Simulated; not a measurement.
All-electron atom: Fm in [Rn] 5f12 7s2 (the NIST ground configuration). Calculated with a radial shooting solver on a logarithmic mesh with Libxc functionals: Dirac Kohn-Sham, PBE, spin-unpolarised, spherical densities, finite nucleus; open shells are shared between the two j in proportion to 2j + 1; Fermi nuclear charge, rms radius 5.89 fm (estimated from 0.836 A^(1/3) + 0.57 fm).

Radial electron density D(r) = 4 pi r^2 rho(r):

```
   r/bohr * D(r) (the largest magnitude, 197, reaches the edge; | marks zero)
 0.001122 |           *
 0.001546 |                *
 0.002129 |                      *
 0.002932 |                              *
  0.00407 |                                     *
 0.005604 |                                           *
 0.007718 |                                             *
  0.01063 |                                          *
  0.01475 |                                       *
  0.02032 |                                         *
  0.02798 |                                                 *
  0.03853 |                                                      *
  0.05349 |                                               *
  0.07367 |                                             *
   0.1014 |                                                     *
   0.1397 |                                            *
   0.1939 |                                   *
   0.2671 |                                        *
   0.3678 |                       *
   0.5065 |              *
   0.7031 |            *
   0.9683 |       *
    1.333 |   *
    1.836 | *
    2.549 |*
    3.511 *
    4.835 *
    6.658 *
    9.242 *
    12.73 *
```

D(r) has 4 maxima, at r = 0.00747, 0.0370, 0.105, 0.255 bohr, and minima at 0.0160, 0.0653, 0.183 bohr, inside which lie 2.12, 10.78, 30.26 electrons.

The run behind this took 0.29 s (wall time) on one thread (processor not recorded).
